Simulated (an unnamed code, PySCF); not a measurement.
2-chlorosilylethanol (C2H7ClOSi), SMILES OCC[SiH2]Cl. Atoms are numbered in the order given.

```xyz
12

O     -2.3781     0.3980     1.0461
C     -2.2257    -0.3388    -0.1582
C     -0.8775    -0.0590    -0.8232
Si     0.5018    -0.0302     0.4684
Cl     2.3272    -0.2028    -0.5415
H     -2.4221     1.3380     0.8234
H     -2.2834    -1.3990     0.1355
H     -3.0656    -0.1528    -0.8555
H     -0.6439    -0.8191    -1.5876
H     -0.8831     0.9142    -1.3467
H      0.3836    -1.1858     1.3946
H      0.5538     1.2480     1.2222
```

Coordinates come from a B3LYP-D3(BJ)/def2-SVP optimisation. The values are those of a single conformer.

Two levels are set side by side: PBE-D3(BJ)/def2-SVP (unnamed code) and B3LYP-D3(BJ)/def2-SVP (unnamed code). Each level has its own optimised geometry; the coordinates shown are those of the second. Frequencies come from the Hessian of PySCF at each geometry. Differences are taken from unrounded values.

```csv
quantity,B3LYP-D3(BJ),PBE-D3(BJ),PBE-D3(BJ) minus B3LYP-D3(BJ)
mean bond length (Å),1.390,1.398,0.008
bond O1–C2 (Å),1.420,1.427,0.007
bond C2–C3 (Å),1.529,1.531,0.001
bond C3–Si4 (Å),1.890,1.898,0.008
bond Si4–Cl5 (Å),2.093,2.097,0.004
bond O1–H6 (Å),0.967,0.976,0.009
bond C2–H7 (Å),1.102,1.110,0.008
bond C2–H8 (Å),1.107,1.116,0.009
bond C3–H9 (Å),1.103,1.111,0.008
bond C3–H10 (Å),1.105,1.113,0.008
bond Si4–H11 (Å),1.486,1.500,0.014
bond Si4–H12 (Å),1.485,1.499,0.015
highest harmonic wavenumber (cm⁻¹),3803,3690,-114
mean harmonic wavenumber (cm⁻¹),1310,1273,-37
zero-point energy (kcal/mol),56.19,54.59,-1.59
```

Exact exchange shortens and stiffens bonds; PBE has none. Differences between two approximate levels are no errors against the true value.
